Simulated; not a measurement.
Fe4+, 22 electrons, occupied as [Ar] 3d4.

Method: non-relativistic Kohn-Sham, r2SCAN, spin-polarised, spherical densities, point nucleus; open shells are filled with parallel spins first; meta-GGA in the generalised Kohn-Sham scheme; computed with a radial shooting solver on a logarithmic mesh with Libxc functionals.

Energy parts (hartree):
part                       energy
total                 -1259.58582
kinetic                1258.71667
electron-nucleus      -2948.77341
Hartree                 484.34535
exchange-correlation    -53.87443

Orbitals (lengths in bohr, moments of r in powers of bohr; <r^-3> diverges for s and p1/2; r(90%) holds 90 % of the orbital's charge):
orbital  occ.  eigenvalue (hartree)  <r^-3>  r(90%)       <r^4>      <r>
1s down     1             -257.8869       -   0.105  0.00005634  0.05916
1s up       1             -257.8858       -   0.105  0.00005634  0.05916
2s up       1             -32.26679       -   0.418     0.01288   0.2698
2s down     1             -32.14810       -   0.416     0.01271   0.2691
2p up       3             -28.08851   462.6   0.388    0.009658   0.2369
2p down     3             -27.99970   465.0   0.386    0.009502   0.2362
3s up       1              -5.73829       -    1.19      0.8543   0.8005
3s down     1              -5.49080       -    1.20      0.8851   0.8065
3p up       3              -4.48179   61.18    1.26       1.078   0.8294
3p down     3              -4.23409   59.44    1.28       1.129   0.8373
3d up       4              -2.43070   6.411    1.48       2.072   0.9057
3d down     0              -2.17677   6.220    1.52       2.355   0.9264
4s up       0              -1.56931       -    3.00       34.71    2.081
4p up       0              -1.26575   9.055    3.37       55.15    2.325

The highest occupied level is 3d up at -66.143 eV. For comparison, the ionisation energy in NIST's Atomic Spectra Database is 75.0 eV (semi-empirical). In exact Kohn-Sham theory the highest level is minus the ionisation energy, but local and semilocal functionals leave it too shallow, through self-interaction and a potential that decays too fast; potentials with the right tail come closer. The density falls to 0.001 e/bohr^3 at r = 2.47 bohr. The electron density at the nucleus is 1.191e+04 e/bohr^3.

Time and hardware: the calculation behind this took 0.13 s on one thread (processor not recorded).
